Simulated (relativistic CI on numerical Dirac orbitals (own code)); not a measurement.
Inner-shell lines of At LI

Calculated at this level of theory: Dirac-Coulomb-Breit CI, KLI orbitals optimised for each configuration, QED by a radiative potential, valence Slater integrals scaled by 0.9 (own radial code, finite nucleus).

Configurations in the expansion (outside the closed core 2s2 2p6 3s2 3p6 3d10): 1s²4s²4p⁵, 1s4s²4p⁶, 1s4s²4p⁵5p, 1s²4s4p⁶, 1s4s4p⁶5p. Levels of other configurations are missing.

The table holds the strongest lines. The upper levels have an inner-shell vacancy. Auger decay, open to those above the ionisation limit, is not computed, and radiative decays to configurations outside the model are missing too. Absolute energies can be off by a few tenths of a per cent, and at this charge the scaling can make term splittings too narrow, so close lines can change order. LS names give the leading component, which can be well under half, for lower levels too. Brackets number the levels in order of energy.

```tsv
λ (Å)	Upper	Lower	A (s⁻¹)	gA (s⁻¹)
0.130148	1s4s²4p⁶ ²S1/2 [4]	1s²4s²4p⁵ ²P°1/2 [2]	1.74e+15	3.48e+15
0.129878	1s4s²4p⁶ ²S1/2 [4]	1s²4s²4p⁵ ²P°3/2 [1]	3.68e+15	7.35e+15
0.128401	1s4s²4p⁵5p ²D5/2 [5]	1s²4s²4p⁵ ²P°3/2 [1]	5.01e+14	3.00e+15
0.128401	1s4s²4p⁵5p ⁴P3/2 [6]	1s²4s²4p⁵ ²P°3/2 [1]	2.94e+14	1.18e+15
0.128399	1s4s4p⁶5p ⁴P°3/2 [23]	1s²4s4p⁶ ²S1/2 [3]	4.92e+14	1.97e+15
0.128397	1s4s²4p⁵5p ²P1/2 [7]	1s²4s²4p⁵ ²P°3/2 [1]	5.40e+14	1.08e+15
0.128395	1s4s²4p⁵5p ²D3/2 [8]	1s²4s²4p⁵ ²P°3/2 [1]	1.78e+14	7.10e+14
0.128389	1s4s²4p⁵5p ²D3/2 [16]	1s²4s²4p⁵ ²P°1/2 [2]	4.98e+14	1.99e+15
0.128375	1s4s²4p⁵5p ⁴P1/2 [18]	1s²4s²4p⁵ ²P°1/2 [2]	4.57e+14	9.14e+14
0.12828	1s4s²4p⁵5p ²P3/2 [10]	1s²4s²4p⁵ ²P°3/2 [1]	4.48e+14	1.79e+15
0.128277	1s4s²4p⁵5p ²P1/2 [11]	1s²4s²4p⁵ ²P°3/2 [1]	7.59e+14	1.52e+15
0.128277	1s4s²4p⁵5p ⁴P5/2 [12]	1s²4s²4p⁵ ²P°3/2 [1]	6.75e+14	4.05e+15
0.128275	1s4s4p⁶5p ²P°3/2 [27]	1s²4s4p⁶ ²S1/2 [3]	7.30e+14	2.92e+15
0.128275	1s4s²4p⁵5p ²D5/2 [13]	1s²4s²4p⁵ ²P°3/2 [1]	4.30e+14	2.58e+15
0.128273	1s4s4p⁶5p ²P°1/2 [28]	1s²4s4p⁶ ²S1/2 [3]	1.10e+15	2.20e+15
0.128271	1s4s²4p⁵5p ²P3/2 [14]	1s²4s²4p⁵ ²P°3/2 [1]	6.86e+14	2.74e+15
0.128266	1s4s²4p⁵5p ⁴P3/2 [20]	1s²4s²4p⁵ ²P°1/2 [2]	4.21e+14	1.69e+15
0.128265	1s4s²4p⁵5p ²P1/2 [21]	1s²4s²4p⁵ ²P°1/2 [2]	1.11e+15	2.22e+15
0.12826	1s4s4p⁶5p ²P°3/2 [29]	1s²4s4p⁶ ²S1/2 [3]	3.87e+14	1.55e+15
0.128259	1s4s²4p⁵5p ²D3/2 [22]	1s²4s²4p⁵ ²P°1/2 [2]	6.86e+14	2.75e+15
```

Cost: the run behind this took 0.35 s of wall time on one thread (processor not recorded).
